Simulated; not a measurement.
Reactions of `OC(O)=[Se]`.

Gas-phase electronic energies from the program, PBE0-D4/def2-TZVP geometries. CCSD(T)/CBS adds triple-zeta CCSD(T) − MP2 to the extrapolated MP2 energy (def2 sets, frozen cores). This one scheme is used for every species, atoms too. Functionals use def2-TZVPP. No spin–orbit coupling; open shells (•) take unrestricted orbitals. Spin–orbit coupling would lower the free atoms: a little for C, O; clearly for Se. For Se outer-core shells are correlated without core-valence functions, so the limit isn't a true one: a few kJ/mol of doubt a bond, and 10 to 20 or more in all where bonds break to atoms. Scalar relativity is left out up to krypton. One conformer a species, not always the lowest.

| reaction | PBE0-D4 (kJ/mol) | B2PLYP (kJ/mol) | HF/CBS(def2) (kJ/mol) |
| --- | --- | --- | --- |
| `OC(O)=[Se]` + H–F → `OC(F)=[Se]` + H₂O | 48 | 44 | 49 |
| `OC(O)=[Se]` + silanol → `OC(=[Se])O[SiH3]` + H₂O | 2 | 7 | 15 |
| `OC(O)=[Se]` + NH₃ → `NC(O)=[Se]` + H₂O | -28 | -26 | -29 |
| `OC(O)=[Se]` → C• + 2 H• + 2 O• + Se• | 2271 | 2232 | 1405 |
| `OC(O)=[Se]` + H₂S → `OC(S)=[Se]` + H₂O | 22 | 20 | 48 |

(1) Give the CCSD(T)/CBS values in the same order. (Estimate.)

Largest T1 diagnostic: 0.017, for `OC(S)=[Se]`.

Answers

(1) The calculation gave: 48, -4, -29, 2267, 12 kJ/mol.

Wall times of runs on species here (2 to 9 atoms): PBE0-D4/def2-TZVPP single point (10 runs), 0.15 to 3.1 s each; CCSD(T)/def2-TZVPP single point (10 runs), 0.25 s to 3 min each. They ran on 2 to 4 threads of various AMD EPYC and Arm Neoverse processors (where recorded). Some hosts were shared, so the times are rough. The program was a development build.
